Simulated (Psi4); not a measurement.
# MP2, SCS-MP2 and SOS-MP2 from spin components

System: C₂H₁₀Si₂ (SMILES C[SiH2]C[SiH3]), singlet, geometry from GFN2-xTB. Level: MP2/def2-SVPD (Psi4). Sums are taken with unrounded values, so a last digit can differ.

The Psi4 input:
```
memory 2 GB

molecule {
0 1
Si    2.13749046   -0.16735913   -0.23683627
C     0.34904102    0.24413148   -0.71582281
Si   -0.95907367   -0.12799349    0.61285783
C    -2.67890812    0.34545313   -0.04167964
H     3.03441618    0.16834222   -1.34879024
H     2.25959305   -1.59647741    0.05619598
H     2.53025966    0.60916080    0.94040845
H     0.29329182    1.30092591   -0.98099728
H     0.09631364   -0.30423185   -1.62448474
H    -0.94484701   -1.55983902    0.94163592
H    -0.67383906    0.64858082    1.82696352
H    -2.73368530    1.40177707   -0.28989698
H    -3.44812630    0.14353712    0.69745869
H    -2.93200917   -0.21434659   -0.93778052
}

set {
  basis def2-svpd
  freeze_core true
}

energy('mp2')
print_variables()
```

It gave an SCF energy of -659.203817 Eh, a same-spin correlation energy of -0.102338 Eh and an opposite-spin one of -0.420911 Eh.

Q: Work out the MP2, SCS-MP2 (6/5 and 1/3) and SOS-MP2 (1.3 and 0) correlation and total energies.

A: MP2: -0.420911 + (-0.102338) = -0.523250 Eh, total -659.727067 Eh, as the program printed. SCS-MP2: 1.2 × (-0.420911) + (-0.102338)/3 = -0.539206 Eh, total -659.743023 Eh. SOS-MP2: 1.3 × (-0.420911) = -0.547185 Eh, total -659.751002 Eh. Opposite spins carry 80 % of the MP2 correlation; same-spin pairs are already kept apart by exchange.
